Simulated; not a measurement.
The input:
Input:
```yaml
crystal:
  periodic: [false, false, false]
  atoms:
    - {symbol: Ge, position_ang: [-0.00000000, -0.00000000, -0.33477338]}
    - {symbol: O, position_ang: [0.00000000, 0.00000000, 1.33909353]}
basis:
  gaussian:
    orbitals: def2-TZVP
hamiltonian:
  xc: hse06
magnetization: {spin_polarized: true, initial_magnetization: 2}
```

### Question
What does this run give for the <S^2>, total energy, number of basis functions?

### Answer

- <S^2>: 2.009 (the input sets a triplet, an excited state of GeO, whose ground state is a closed-shell singlet)
- total energy: -2151.7825 Eh
- number of basis functions: 79
